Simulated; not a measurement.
Reactions of C2H9NSSi (`NCC([SiH3])S`).

Gas-phase electronic energies from the program, PBE0-D4/def2-TZVP geometries. CCSD(T)/CBS adds triple-zeta CCSD(T) − MP2 to the extrapolated MP2 energy (def2 sets, frozen cores). This one scheme is used for every species. Double bonds are as drawn, so ΔE can hold a change between cis and trans. DFT in def2-TZVPP. def2 core potentials past Kr. For Ga, Ge, Te outer-core shells are correlated without core-valence functions, which leaves a few kJ/mol of doubt a bond. Scalar relativity is left out up to krypton. Each species was taken in one conformer, which may not be the lowest.

```tsv
reaction	B2PLYP (kJ/mol)	MP2/CBS(def2) (kJ/mol)	ωB97X-V (kJ/mol)	PBE-D4 (kJ/mol)
`NCC([SiH3])S` + H₂O → `OC([SiH3])S` + CH₃NH₂	70	94	74	72
`NCC([SiH3])S` + `[CH2]1[CH2][GaH]1` → `[SiH3][Ga]1[CH2][CH2]1` + `NCCS`	-89	-64	-56	-104
`NCC([SiH3])S` + `CC[TeH]` → `CC[Te][SiH3]` + `NCCS`	-66	-69	-61	-65
`NCC([SiH3])S` + `N=CO` → `N=COCN` + `[SiH3]CS`	43	60	47	48
`NCC([SiH3])S` + H–F → `FC([SiH3])S` + CH₃NH₂	56	90	59	58
`NCC([SiH3])S` + `[SH][GeH3]` → `NC[S][GeH3]` + `[SiH3]CS`	10	13	13	10
`NCC([SiH3])S` + `OBN[SiH3]` → `OBN([SiH3])[SiH3]` + `NCCS`	-54	-52	-51	-43
`NCC([SiH3])S` + `B/C=C/O` → `B/C=C/O[SiH3]` + `NCCS`	-83	-75	-74	-61
`NCC([SiH3])S` + `CC(=O)O` → `CC(=O)O[SiH3]` + `NCCS`	-90	-83	-83	-70
`NCC([SiH3])S` + `CC(N)S` → `CC(S)N[SiH3]` + `NCCS`	-64	-59	-58	-54
```

Problem. Give the CCSD(T)/CBS values in the same order. (An estimate is asked.)

Solution. The calculation gave: 85, -79, -64, 53, 76, 13, -52, -75, -84, -58 kJ/mol.

Largest T1 diagnostic: 0.016, for `[SiH3][Ga]1[CH2][CH2]1`.

Wall-clock times of runs on species here (2 to 14 atoms): PBE-D4/def2-TZVPP single point (24 runs), 0.2 to 4.7 s each; wB97X-V/def2-TZVPP single point (24 runs), 0.4 to 16 s each; PBE0-D4/def2-TZVP relaxation (24 runs), 0.76 to 62 s each; PBE0-D4/def2-TZVP vibrational analysis (18 runs), 0.8 s to 5.2 min each. They ran on 2 to 4 threads of various AMD EPYC, Arm Neoverse and Intel Xeon processors (where recorded). Some hosts were shared, and the program was a development build.
